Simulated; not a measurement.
The gradient vanishes at this geometry of W(O)2(OH)2.

```xyz
7

W      0.2200     0.2184    -0.0583
O      1.3994     1.0207    -0.9726
O      0.9393    -1.3754     0.7460
O     -0.5955    -1.2490    -0.9673
H     -0.2030    -2.1338    -0.9355
O     -0.8791     1.2845     1.0280
H     -0.8810     2.2347     1.1596
```
Charge 0, spin multiplicity 3.

Task: Minimum or saddle, according to PBE0/def2-TZVP with def2 ECPs, unrestricted?

Result: Minimum. Modes (cm⁻¹): 149, 171, 194, 252, 271, 327, 380, 511, 620, 707, 731, 760 (the lowest ones). At this level the state lies 83.3 kcal/mol above the end found at multiplicity 1. At this point <S²> = 2.01. Spin–orbit coupling is left out, which matters for heavy atoms.
